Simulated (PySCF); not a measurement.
Species: C4H8ClFO2S.
Structure used (GFN2-xTB), in Å, numbered top down from 1:
```xyz
17
C4H8ClFO2S angstrom
C     -0.8896   -1.1702   -0.7521
C     -0.4826   -0.0650    0.2153
C     -1.6680    0.8339    0.5733
C      0.6304    0.7626   -0.3910
F      1.1187    1.6781    0.4804
S      2.0504   -0.3622   -0.7454
O      2.2554   -1.2524    0.3477
O      1.9297   -0.9017   -2.0613
Cl     3.6164    0.9203   -0.7890
H     -1.2393   -0.7491   -1.6923
H     -1.6940   -1.7579   -0.3172
H     -0.0519   -1.8293   -0.9603
H     -0.0793   -0.5143    1.1288
H     -1.3516    1.6420    1.2276
H     -2.1065    1.2622   -0.3251
H     -2.4285    0.2526    1.0864
H      0.3834    1.2624   -1.3298
```

Computed at PBE0/pcSseg-1 (PySCF, non-relativistic), with Q(33S) = −0.0678 b, Q(17O) = −0.0256 b, Q(35Cl) = −0.0817 b: S6, 33S (I = 3/2): χzz = -14.91 MHz, η = 0.046; O7, 17O (I = 5/2): χzz = -7.555 MHz, η = 0.211; O8, 17O (I = 5/2): χzz = -7.694 MHz, η = 0.258; Cl9, 35Cl (I = 3/2): χzz = -70.96 MHz, η = 0.080.

Problem. Where would the pure quadrupole (NQR) lines of 33S at S6 fall for the rigid, isolated species?

Solution. From ν = (|χ|/2)√(1 + η²/3): ν = 7.459 MHz (sulfonyl sulfur).

Problem. Where would the pure quadrupole (NQR) lines of 17O at O7 fall for the rigid, isolated species?

Solution. From the eigenvalues of H = χ/[4I(2I − 1)] × [3Iz² − I(I + 1) + η(Ix² − Iy²)], steps between neighbouring levels, labelled as for η = 0: ±1/2↔±3/2 1.187 MHz, ±3/2↔±5/2 2.247 MHz (sulfonyl oxygen).

Problem. Find the zero-field quadrupole resonance frequencies of 17O at O8.

Solution. From the eigenvalues of H = χ/[4I(2I − 1)] × [3Iz² − I(I + 1) + η(Ix² − Iy²)], steps between neighbouring levels, labelled as for η = 0: ±1/2↔±3/2 1.235 MHz, ±3/2↔±5/2 2.279 MHz (sulfonyl oxygen).

Problem. Where would the pure quadrupole (NQR) lines of 35Cl at Cl9 fall for the rigid, isolated species?

Solution. From ν = (|χ|/2)√(1 + η²/3): ν = 35.52 MHz (chlorine bonded to S). For 37Cl the ratio of quadrupole moments, 0.7881, gives 27.99 MHz.

Problem. Apply the simplest Townes–Dailey estimate (no s hybridisation, no π bonding), ionic character = 1 − χzz/χ0, where χ0 is the coupling for one missing p electron along the bond: −109.74 MHz for 35Cl.

Solution. Cl9 on S6: 1 − (-70.96)/(-109.74) = 0.35. In this model a purely covalent bond gives χ0 and a free halide ion gives zero; s hybridisation or π bonding, where present, is counted here as ionic character.

In a crystal, neighbours and librations shift these lines. GFN2-xTB bond lengths can be off by several hundredths of an ångström, more for odd bonds, and the gradients follow them. The small basis limits the accuracy of the gradients.

One conformer stands for the species.

Run time: the PBE0/pcSseg-1 NMR shielding run behind this (17 atoms in its input) took 67 s of wall time on one thread of Arm Neoverse N1, with a peak memory of 0.93 GiB. The host was shared, so the time is rough.
